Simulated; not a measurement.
All-electron atom: Th36+ in [Kr] 4d10 4f8. Calculated with a radial shooting solver on a logarithmic mesh with Libxc functionals: scalar-relativistic Kohn-Sham, PBEsol, spin-polarised, spherical densities, finite nucleus; open shells are filled with parallel spins first (spin-orbit coupling, left out, can overturn this in heavy ions); Fermi nuclear charge, rms radius 5.7848 fm.

Normalised radial functions P(r) = r R(r), r in bohr:

r	5s down
0.0009274	0.1604
0.001054	0.1743
0.001198	0.1889
0.001362	0.2043
0.00156	0.2213
0.001773	0.2378
0.002015	0.2546
0.00229	0.2714
0.002603	0.2879
0.002958	0.3036
0.003362	0.3179
0.003821	0.3302
0.004343	0.3396
0.004936	0.3451
0.00561	0.3456
0.006377	0.3398
0.007247	0.3265
0.008237	0.3040
0.009362	0.2710
0.01064	0.2264
0.01219	0.1652
0.01385	0.0944
0.01575	0.0114
0.0179	-0.0818
0.02034	-0.1817
0.02312	-0.2828
0.02628	-0.3775
0.02986	-0.4563
0.03394	-0.5078
0.03858	-0.5201
0.04384	-0.4825
0.04983	-0.3874
0.05664	-0.2336
0.06437	-0.0294
0.07316	0.2056
0.08315	0.4389
0.09526	0.6378
0.1083	0.7301
0.1231	0.6903
0.1399	0.4993
0.159	0.1706
0.1807	-0.2423
0.2053	-0.6495
0.2334	-0.9416
0.2652	-1.0191
0.3015	-0.8254
0.3426	-0.3748
0.3894	0.2420
0.4426	0.8777
0.503	1.3733
0.5717	1.6128
0.6498	1.5654
0.7444	1.2696
0.8461	0.8861
0.9616	0.5252
1.093	0.2615
1.242	0.1077
1.412	0.0360
1.605	0.0095
1.824	0.0019

5s down (empty): eigenvalue -1270.9 eV, 4 radial nodes at r = 0.0160, 0.0654, 0.168, 0.371 bohr, <r> = 0.594 bohr, 90 % of the charge inside 0.826 bohr.

The run behind this took 0.29 s (wall time) on one thread (processor not recorded).
